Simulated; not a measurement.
Consider the substitution at a C–Si bond: `CC(C)[SiH](F)F` + `O[Si]F` → `CC(C)O[Si]F` + `F[SiH2]F`.

Gas-phase electronic energies from the program, PBE0-D4/def2-TZVP geometries. CCSD(T)/CBS is the MP2 limit (def2-TZVPP, def2-QZVPP) plus CCSD(T) − MP2 in def2-TZVPP, frozen cores. This one scheme is used for every species. DFT in def2-TZVPP. B3LYP here is the variant with VWN-RPA as its local correlation; programs differ in this. One conformer a species, not always the lowest.

```tsv
level	ΔE (kJ/mol)	difference from CCSD(T)/CBS
PBE-D4	66.4	1.2
B3LYP-D4	59.6	-5.6
ωB97X-V	61.6	-3.6
B2PLYP	59.8	-5.4
PBE	65.1	-0.1
r2SCAN	64.5	-0.7
PBE0	66.9	1.7
B3LYP	57.4	-7.8
HF/def2-TZVPP	49.0	-16.2
MP2/def2-TZVPP	67.2	2.0
CCSD/def2-TZVPP	62.6	-2.6
CCSD(T)/def2-TZVPP	62.7	-2.5
HF/def2-QZVPP	48.0	-17.2
SCS-MP2/def2-QZVPP	61.6	-3.6
HF/CBS(def2)	47.9	-17.3
MP2/CBS(def2)	69.7	4.5
CCSD(T)/CBS	65.2	0
```

Largest T1 diagnostic among the species: 0.015.

In def2-TZVPP, CCSD(T) changes the Hartree–Fock value by +13.7 kJ/mol (the triples alone add +0.1 kJ/mol) and MP2 changes it by +18.2 kJ/mol.

CCSD(T)/CBS has its own doubt, a few kJ/mol and more with outer-core shells, so smaller differences from it don't rank the levels.

Wall-clock times of runs on species here: MP2/def2-QZVPP single point (2 runs), 12 to 83 s each. They ran on 2 to 4 threads of Intel Xeon at 2.5 GHz (where recorded), plus one NVIDIA H100 GPU for one of the runs. Some shared hosts and GPUs; development build.
